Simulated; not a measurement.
A set of 12 reactions (ligand exchange), with CCSD(T)/CBS values in kJ/mol:

```json
{"reaction": "`NCBCl` + `O[SiH3]` → `[SiH3]OBCl` + CH₃NH₂", "ΔE": "-136.1"}
{"reaction": "`BC=C=C=S` + `O=[C](O)[GeH3]` → `BO[C](=O)[GeH3]` + `C=C=C=S`", "ΔE": "-87.2"}
{"reaction": "`BS[CH2][GeH3]` + `OC(O)=S` → `OC(=S)[O][GeH3]` + `BSC`", "ΔE": "-46.1"}
{"reaction": "`N[CH]([AlH2])[SiH3]` + NH₃ → `[NH2][AlH2]` + `NC[SiH3]`", "ΔE": "-101.9"}
{"reaction": "`CBCO` + `O=CO` → `CBOC=O` + CH₃OH", "ΔE": "-109.7"}
{"reaction": "`OBO` + `N[SiH3]` → `OBN[SiH3]` + H₂O", "ΔE": "15.0"}
{"reaction": "`BC(C)Cl` + `OBF` → `BOBF` + `CCCl`", "ΔE": "-101.2"}
{"reaction": "`C[SiH2]C[AsH2]` + NH₃ → `N[AsH2]` + `C[SiH2]C`", "ΔE": "15.8"}
{"reaction": "`FC([SiH3])(Cl)Br` + `S[SiH]1CO1` → `[SiH3]S[SiH]1CO1` + `FC(Cl)Br`", "ΔE": "-74.0"}
{"reaction": "`CCC[SiH2]Cl` + `C[NH][GeH2][Cl]` → `C[N]([SiH2]Cl)[GeH2][Cl]` + `CCC`", "ΔE": "-69.8"}
{"reaction": "`CBBF` + H₂Te → `CB[TeH]` + `BF`", "ΔE": "-107.5"}
{"reaction": "`B/C=C(/B)CF` + `N[AsH2]` → `B[AsH]N` + `B/C=C/CF`", "ΔE": "8.3"}
```

Isolated molecules relaxed with PBE0-D4/def2-TZVP; ΔE leaves out vibrations. CBS: MP2 limit from def2 TZ/QZ plus the TZ coupled-cluster correction, frozen cores. This one scheme is used for every species. Double bonds are as drawn, so ΔE can hold a change between cis and trans. Functionals use def2-TZVPP. B3LYP here is the variant with VWN-RPA as its local correlation; programs differ in this. Elements past krypton have def2 core potentials. For As, Br, Ge, Te outer-core shells are correlated without core-valence functions, which leaves a few kJ/mol of doubt a bond. Scalar relativity is left out up to krypton. Each species was taken in one conformer, which may not be the lowest. Close contacts that the SMILES don't draw, and that count in the energies: Cl···B 2.13 Å in `BC(C)Cl`; F···B 1.81 Å in `B/C=C(/B)CF`.

(1) Give the mean, mean absolute and largest difference (level minus CCSD(T)/CBS, kJ/mol) for: r2SCAN-D4, PBE0-D4, ωB97X-V, ωB97M-V, B2PLYP, PBE0, B3LYP, HF/def2-TZVPP, CCSD/def2-TZVPP, CCSD(T)/def2-TZVPP, HF/def2-QZVPP, MP2/def2-QZVPP, SCS-MP2/def2-QZVPP, HF/CBS(def2). (Best estimate.)

The largest T1 diagnostic in the set is 0.019, for `C=C=C=S` (customary mark 0.02).

CCSD(T)/CBS is a level of theory with its own doubt, and the functionals carry their triple-zeta basis error, so these figures describe this set and don't rank the functionals.

## Answers

(1) The program gave:
```tsv
level	mean	mean absolute	largest
r2SCAN-D4	2.5	4.7	8.9
PBE0-D4	4.4	5.9	10.4
ωB97X-V	1.3	4.6	14.2
ωB97M-V	2.3	4.0	11.3
B2PLYP	-2.0	4.7	-10.4
PBE0	3.9	6.4	11.0
B3LYP	-1.2	6.7	-16.3
HF/def2-TZVPP	-10.5	15.5	-39.4
CCSD/def2-TZVPP	-1.4	3.3	7.2
CCSD(T)/def2-TZVPP	-0.3	1.7	3.1
HF/def2-QZVPP	-11.0	16.0	-41.0
MP2/def2-QZVPP	-1.1	2.6	-11.4
SCS-MP2/def2-QZVPP	-3.0	3.6	-6.6
HF/CBS(def2)	-11.1	16.1	-41.2
```

Wall-clock times of runs on species here (3 to 14 atoms): PBE0-D4/def2-TZVPP single point (46 runs), 0.2 to 6 s each on 2 to 4 threads, plus one NVIDIA H100 GPU for one of the runs; wB97X-V/def2-TZVPP single point (46 runs), 0.5 to 17 s each on 2 to 4 threads, plus one NVIDIA H100 GPU for one of the runs; wB97M-V/def2-TZVPP single point (46 runs), 0.55 to 24 s each on 2 to 4 threads, plus one NVIDIA H100 GPU for one of the runs; MP2/def2-QZVPP single point (35 runs), 4.3 to 42 s each on 2 to 4 threads, plus one NVIDIA H100 GPU for one of the runs; CCSD(T)/def2-QZVPP single point (11 runs), 1.4 s to 8 min each on 2 to 4 threads, plus one NVIDIA H100 GPU for 2 of the runs; PBE0-D4/def2-TZVP vibrational analysis (35 runs), 0.8 s to 4.3 min each on 2 to 4 threads. They ran on various AMD EPYC, Arm Neoverse and Intel Xeon processors (where recorded). Some hosts and some GPUs were shared, and the program was a development build.
